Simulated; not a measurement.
Reaction (ligand exchange at the In–S bond): `[CH3][In]([SH])[SH]` + CH₃OH → `C[O][In]([CH3])[SH]` + H₂S

Gas-phase electronic energies from the program, PBE0-D4/def2-TZVP geometries. CCSD(T)/CBS adds triple-zeta CCSD(T) − MP2 to the extrapolated MP2 energy (def2 sets, frozen cores). This one scheme is used for every species. Functionals use def2-TZVPP. HSE06 is defined as in plane-wave codes. def2 core potentials past Kr. For In outer-core shells are correlated without core-valence functions, which leaves a few kJ/mol of doubt a bond. Each species was taken in one conformer, which may not be the lowest.

Question: Is it downhill or uphill in electronic energy at CCSD(T)/CBS, and by how much? (Best estimate.)

Answer: Computed: Uphill: ΔE = +64.6 kJ/mol.

Question: What do these levels give: PBE-D4, B97M-V, HSE06-D4, ωB97X-V, PBE-QIDH, CCSD/CBS(def2)? (Estimate.)

Answer: The calculation gave: PBE-D4 67.2, B97M-V 63.6, HSE06-D4 75.1, ωB97X-V 64.2, PBE-QIDH 74.1, CCSD/CBS(def2) 66.1 kJ/mol.

Largest T1 diagnostic among the species: 0.015.

In def2-TZVPP, CCSD(T) changes the Hartree–Fock value by −11.1 kJ/mol (the triples alone add −1.5 kJ/mol) and MP2 changes it by −7.5 kJ/mol. Leaving LDA and LC-ωPBE aside and taking each functional with its dispersion term where it has one, the values, not all of them listed here, spread over 16.7 kJ/mol, from BLYP-D4 to HSE06-D4.

Wall times of runs on species here: PBE0-D4/def2-TZVP vibrational analysis (4 runs), 2.9 s to 2.8 min each. They ran on 2 to 4 threads of AMD EPYC 7R13 or Intel Xeon Platinum 8375C (where recorded), plus one NVIDIA H100 GPU for one of the runs. Some shared hosts and GPUs; development build.
